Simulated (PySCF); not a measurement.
A species of formula C6H12OSi2 has this rotational fingerprint, computed with PBE0/pcSseg-1 in PySCF (dipole) on a GFN2-xTB geometry, gas phase:

```
Rotational constants : A = 1432, B = 749.9, C = 614.7 MHz
Dipole components    : |μa| = 0.79 D, |μb| = 0.66 D, |μc| = 0.77 D
Inertial defect      : -204.74 u·Å²
κ                    : -0.67
```

Question: Which structure is it? (One computed conformer of each.)
A. `[CH:1]#[C:2][Si@@H:3]([O:4][CH:5]1[CH2:6][CH2:7]1)[SiH2:8][CH3:9]` with C2–Si3–O4–C5 -53°, Si3–O4–C5–C6 83°, C2–Si3–Si8–C9 -45°
B. `[CH3:1][SiH2:2][c:3]1[cH:4][cH:5][c:6]([CH2:7][SiH3:8])[o:9]1` with C1–Si2–C3–C4 -12°, C5–C6–C7–Si8 -105°
C. `[CH3:1][C:2]1=[C:3]2[SiH2:4][O:5][SiH2:6][C@H:7]2[CH2:8][CH2:9]1` with C2–C3–Si4–O5 149°, C3–Si4–O5–Si6 2°, Si4–O5–Si6–C7 10°, O5–Si6–C7–C8 -138°

Answer: A. It is C#C[Si@@H](OC1CC1)[SiH2]C, an asymmetric top, point group C1. The candidates at the same level (rigid rotor, commonest isotopes):

```json
{"SMILES": "CC1=C2[SiH2]O[SiH2][C@H]2CC1", "A (MHz)": "1826", "B (MHz)": "1071", "C (MHz)": "713.9", "μa (D)": "2.38", "μb (D)": "0.63", "μc (D)": "0.20", "Δ (u·Å²)": "-40.78", "point group": "C1", "rotor": "asymmetric top"}
{"SMILES": "C#C[Si@@H](OC1CC1)[SiH2]C", "A (MHz)": "1432", "B (MHz)": "749.9", "C (MHz)": "614.7", "μa (D)": "0.79", "μb (D)": "0.66", "μc (D)": "0.77", "Δ (u·Å²)": "-204.74", "point group": "C1", "rotor": "asymmetric top"}
{"SMILES": "C[SiH2]c1ccc(C[SiH3])o1", "A (MHz)": "2795", "B (MHz)": "530.1", "C (MHz)": "475.5", "μa (D)": "0.18", "μb (D)": "1.07", "μc (D)": "0.02", "Δ (u·Å²)": "-71.21", "point group": "C1", "rotor": "near-prolate asymmetric top"}
```

`CC1=C2[SiH2]O[SiH2][C@H]2CC1` has B 43 % too high; `C[SiH2]c1ccc(C[SiH3])o1` has A 95 % too high. No structure here is proved a minimum.

Cost: 3 timed runs behind this (PBE0/pcSseg-1 NMR shielding; inputs of 21 atoms) took 78 s to 2.6 min of wall time each, on one thread of various Arm Neoverse and Intel Xeon processors. The hosts were shared with other jobs.
